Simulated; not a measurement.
Consider the redistribution: `CCBBO` + `[CH3][AlH][GeH3]` → `CC[BH][AlH][CH3]` + `O[BH][GeH3]`.

Computed with an electronic-structure code on PBE0-D4/def2-TZVP structures; ΔE is electronic, products minus reactants. CCSD(T)/CBS adds triple-zeta CCSD(T) − MP2 to the extrapolated MP2 energy (def2 sets, frozen cores). For Ge outer-core shells are correlated without core-valence functions, which leaves a few kJ/mol of doubt a bond. Scalar relativity is left out up to krypton. Each species was taken in one conformer, which may not be the lowest.

`CCBBO`:

Z-matrix (Å, degrees):
```
C
C 1 1.523
H 1 1.093 2 112.3
H 1 1.093 2 111.2 3 -120.5
H 1 1.093 2 111.2 3 120.3
B 2 1.561 1 118.5 3 177.3
H 2 1.104 1 110.4 3 57.6
H 2 1.099 1 111.2 3 -55.4
B 6 1.683 2 125.2 1 -11.1
H 6 1.207 2 115.8 1 174.6
O 9 1.360 6 128.3 2 94.9
H 9 1.210 6 118.2 2 -85.6
H 11 0.960 9 114.1 6 -0.3
```

`[CH3][AlH][GeH3]`:

Cartesian coordinates in Å:
```
C -1.805 -0.584 -0.411
Al 0.048 -0.894 0.114
Ge 1.633 1.004 0.324
H -1.848 -0.141 -1.412
H -2.407 -1.496 -0.420
H -2.285 0.136 0.260
H 0.586 -2.362 0.413
H 2.230 1.104 1.744
H 1.008 2.380 0.016
H 2.840 0.852 -0.628
```

`CC[BH][AlH][CH3]`:

Z-matrix (Å, degrees):
```
C
C 1 1.544
H 1 1.094 2 112.0
H 1 1.093 2 111.5 3 120.6
H 1 1.092 2 110.5 3 -119.5
B 2 1.566 1 103.9 3 -59.5
H 2 1.095 1 108.3 3 -179.4
H 2 1.093 1 108.8 3 63.7
Al 6 2.131 2 125.9 1 96.1
H 6 1.208 2 114.5 1 -78.1
C 9 1.964 6 121.7 2 -80.1
H 9 1.601 6 119.9 2 99.1
H 11 1.097 9 109.9 6 67.6
H 11 1.092 9 113.2 6 -172.1
H 11 1.095 9 111.6 6 -49.8
```

`O[BH][GeH3]`:

Z-matrix (Å, degrees):
```
Ge
B 1 2.071
H 1 1.542 2 110.4
H 1 1.542 2 110.4 3 117.2
H 1 1.539 2 113.6 3 -121.4
O 2 1.348 1 118.7 3 121.2
H 2 1.204 1 121.6 3 -58.8
H 6 0.962 2 113.7 1 -180.0
```

| species | CCSD(T)/CBS(def2) energy (Eh) |
| --- | --- |
| `CCBBO` | -205.70103 |
| `[CH3][AlH][GeH3]` | -2360.38260 |
| `CC[BH][AlH][CH3]` | -386.95193 |
| `O[BH][GeH3]` | -2179.11235 |

Problem. Work out ΔE.

Solution. ΔE = (-386.95193) + (-2179.11235) − (-205.70103) − (-2360.38260) = 0.01935 Eh = +0.53 eV.

Largest T1 diagnostic among the species: 0.013.

In def2-TZVPP, CCSD(T) changes the Hartree–Fock value by −0.06 eV (the triples alone add −0.01 eV) and MP2 changes it by −0.06 eV.

Wall-clock times of runs on species here (8 to 15 atoms): PBE0-D4/def2-TZVPP single point (4 runs), 1.5 to 4.1 s each on 2 to 4 threads; PBE0-D4/def2-TZVP relaxation (4 runs), 15 to 93 s each on 2 to 4 threads; PBE0-D4/def2-TZVP vibrational analysis (2 runs), 53 s to 2 min each on 2 threads; CCSD(T)/def2-TZVPP single point (4 runs), 32 s to 19 min each on 2 to 4 threads. They ran on Arm Neoverse V1 or Intel Xeon Platinum 8581C (where recorded). Some hosts were shared, so the times are rough. The program was a development build.
